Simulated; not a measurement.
Reactions of FH5N2Si (`N[SiH](N)F`).

Program: an electronic-structure code. Geometries: PBE0-D4/def2-TZVP. ΔE: electronic, gas phase. CCSD(T)/CBS adds triple-zeta CCSD(T) − MP2 to the extrapolated MP2 energy (def2 sets, frozen cores). This one scheme is used for every species, atoms too. Double bonds are as drawn, so ΔE can hold a change between cis and trans. Functionals use def2-TZVPP. Open shells (•) are unrestricted, without spin–orbit coupling. Spin–orbit coupling would lower the free atoms: a little for F. For Br, Ge, Se outer-core shells are correlated without core-valence functions, so the limit isn't a true one: a few kJ/mol of doubt a bond, and 10 to 20 or more in all where bonds break to atoms. Scalar relativity is left out up to krypton. One conformer a species, not always the lowest.

| reaction | CCSD(T)/CBS(def2) (kJ/mol) |
| --- | --- |
| `N[SiH](N)F` + `CO[SiH](N)O` → `N[Si@H](F)O[Si@@H](N)O` + CH₃NH₂ | -80 |
| `N[SiH](N)F` + `COBS` → `CO[SiH](N)N` + `FBS` | 48 |
| `N[SiH](N)F` + `ClB[SeH]` → `N[SiH](F)[SeH]` + `NBCl` | -48 |
| `N[SiH](N)F` + CH₃NH₂ → `CN[SiH](N)F` + NH₃ | ? |
| `N[SiH](N)F` + `[CH3]`• → `N[Si](N)F`• + CH₄ | -42 |
| `N[SiH](N)F` + `C=NC(C)(N)F` → `C=N[Si](N)(N)F` + `CC(N)F` | ? |
| `N[SiH](N)F` + `[NH2][GeH2][O][SiH](N)F` → `N[Si@@H](F)O[Si@@H](N)F` + `[NH2][GeH2][NH2]` | -10 |
| `N[SiH](N)F` + `[SiH3]/C=C\CCl` → `N[SiH](N)Cl` + `FC/C=C/[SiH3]` | 66 |
| `N[SiH](N)F` + HBr → `N[SiH](F)Br` + NH₃ | -29 |
| `N[SiH](N)F` + F• → `N[Si](N)F`• + H–F | ? |

Fill in the missing values. (Best estimate.)

The program gave: `N[SiH](N)F` + CH₃NH₂ → `CN[SiH](N)F` + NH₃: -3.1 kJ/mol; `N[SiH](N)F` + `C=NC(C)(N)F` → `C=N[Si](N)(N)F` + `CC(N)F`: -82.3 kJ/mol; `N[SiH](N)F` + F• → `N[Si](N)F`• + H–F: -165.9 kJ/mol.

Largest T1 diagnostic: 0.014, for `FBS`.

Wall-clock times of runs on species here (2 to 14 atoms): PBE0-D4/def2-TZVPP single point (27 runs), 0.15 to 19 s each on 2 to 4 threads, plus one NVIDIA H100 GPU for 3 of the runs; PBE0-D4/def2-TZVP vibrational analysis (21 runs), 1.2 s to 3.3 min each on 2 to 4 threads. They ran on various AMD EPYC, Arm Neoverse and Intel Xeon processors (where recorded). Some hosts and some GPUs were shared, so the times are rough. The program was a development build.
